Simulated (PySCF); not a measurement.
Finite-field polarisability of Cl⁻ (chlorine, charge -1)

[Ar], closed-shell 1S. Computed with PySCF 2.14 in x2c-QZVPPall with one added diffuse shell each of s, p, d, f type (10s7p5d3f1g, 86 functions), with the spin-free X2C one-electron Hamiltonian (Gaussian nucleus). Frozen: [Ne]. Energy changes in a uniform field (μhartree):

```
axis  F (au)        HF       MP2      CCSD   CCSD(T)
   x  0.0027  -102.649  -114.059  -110.733  -114.119
   x  0.0054  -410.830  -456.557  -443.246  -456.825
```

Question: Derive α along x at CCSD(T) from the two fields.

Answer: With ΔE = −αF²/2 − γF⁴/24, α = −(16 ΔE(F) − ΔE(2F))/(6F²) = 31.30 bohr³.

Question: And the mean polarisability at each level?

Answer: HF 28.16, MP2 31.28, CCSD 30.37, CCSD(T) 31.30 bohr³.

The polarisability of an anion needs two sets of diffuse s and p functions; this basis lacks them, so these values show the method and not the converged property.
